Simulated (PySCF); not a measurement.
**Electronic structure of At+ (astatine, charge +1) at the BP86 level**

Configuration: [Xe] 4f14 5d10 6s2 6p4, high-spin 3P determinant. Calculation: PySCF 2.14, in x2c-QZVPPall (16s10p9d6f1g, 142 functions); scalar relativity by spin-free X2C-1e.

```json
{
 "Total energy": "-22876.15 hartree",
 "One-electron energy": "-31190.56 hartree",
 "Hartree (Coulomb) energy": "8737.98 hartree",
 "Exchange-correlation energy": "-423.57 hartree",
 "⟨S²⟩": "2.0025",
 "⟨L²⟩": "2.020",
 "Sum of ⟨r⟩": "48.20 bohr",
 "Sum of ⟨r²⟩": "63.73 bohr²",
 "Traceless quadrupole moment −½Σ⟨3z² − r²⟩ along its main axis": "-2.42 e·bohr²",
 "Langevin diamagnetic susceptibility": "-50.5 ×10⁻⁶ cm³/mol",
 "Time after the integrals": "of the order of 6 core-seconds"
}
```

| shell | electrons | mean orbital energy (hartree) | spread (hartree) | rms radius, mean of both spins (bohr) |
| --- | --- | --- | --- | --- |
| 1s α | 1 | -3510.07660 | 0 | 0.0172 |
| 1s β | 1 | -3510.07511 | 0 | 0.0172 |
| 2s α | 1 | -636.46103 | 0 | 0.0695 |
| 2s β | 1 | -636.46046 | 0 | 0.0695 |
| 2p α | 3 | -544.71099 | 0.00230 | 0.0644 |
| 2p β | 3 | -544.70990 | 0.00137 | 0.0644 |
| 3s α | 1 | -155.58547 | 0 | 0.177 |
| 3s β | 1 | -155.58459 | 0 | 0.177 |
| 3p α | 3 | -129.39894 | 0.00473 | 0.181 |
| 3p β | 3 | -129.39794 | 0.00390 | 0.181 |
| 3d α | 5 | -102.42726 | 0.00421 | 0.165 |
| 3d β | 5 | -102.42635 | 0.00345 | 0.165 |
| 4s α | 1 | -36.89845 | 0 | 0.386 |
| 4s β | 1 | -36.89697 | 0 | 0.386 |
| 4p α | 3 | -28.26182 | 0.00930 | 0.413 |
| 4p β | 3 | -28.26025 | 0.00810 | 0.413 |
| 4d α | 5 | -18.23881 | 0.00926 | 0.437 |
| 4d β | 5 | -18.23706 | 0.00798 | 0.437 |
| 4f α | 7 | -7.46887 | 0.00998 | 0.455 |
| 4f β | 7 | -7.46691 | 0.00848 | 0.455 |
| 5s α | 1 | -7.15483 | 0 | 0.835 |
| 5s β | 1 | -7.15071 | 0 | 0.835 |
| 5p α | 3 | -4.64685 | 0.01978 | 0.947 |
| 5p β | 3 | -4.64268 | 0.01620 | 0.947 |
| 5d α | 5 | -1.78452 | 0.02422 | 1.20 |
| 5d β | 5 | -1.77496 | 0.01676 | 1.20 |
| 6s α | 1 | -1.04180 | 0 | 2.04 |
| 6s β | 1 | -0.99760 | 0 | 2.04 |
| 6p α | 3 | -0.55874 | 0.03853 | 2.62 |
| 6p β | 1 | -0.51177 | 0 | 2.62 |

Spin-orbit coupling is strong in this species (close to jj coupling), so the high-spin LS determinant is a model state, not a physical level.

Densities and radii are taken from the X2C orbitals without a picture-change correction, which distorts them close to the nucleus.
